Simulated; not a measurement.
Reactions of C₃H₆O, SMILES `C=C(C)O`.

Calculated with an electronic-structure code (gas phase, PBE0-D4/def2-TZVP geometries, no zero-point term in ΔE). CCSD(T)/CBS is the MP2 limit (def2-TZVPP, def2-QZVPP) plus CCSD(T) − MP2 in def2-TZVPP, frozen cores. This one scheme is used for every species, atoms too. No spin–orbit coupling; open shells (•) take unrestricted orbitals. Spin–orbit coupling would lower the free atoms: a little for C, O. One conformer a species, not always the lowest.

Task: Order these by ΔE at CCSD(T)/CBS, lowest first. (Estimate.)
A. `C=C(C)O` → `CC(C)=O`
B. `C=C(C)O` → `C1COC1`
C. `C=C(C)O` → 3 C• + 6 H• + O•
D. `C=C(C)O` + CH₃OH → `C=C(O)OC` + CH₄
E. `C=C(C)O` → `C=COC`
F. `C=C(C)O` → `CCC=O`
G. `C=C(C)O` + `[CH3][AlH2]` → `C=[C](C)[AlH][CH3]` + H₂O

Result: G (-13.6 kcal/mol), A (-10.6 kcal/mol), F (-3.2 kcal/mol), D (-0.4 kcal/mol), E (+14.6 kcal/mol), B (+20.4 kcal/mol), C (+967.0 kcal/mol).

Largest T1 diagnostic: 0.013, for `CC(C)=O`.

Wall times of runs on species here: PBE0-D4/def2-TZVP vibrational analysis (9 runs), 0.8 s to 2.3 min each. They ran on 2 to 4 threads of Arm Neoverse V1 or Arm Neoverse V2 (where recorded). Some shared hosts; development build.
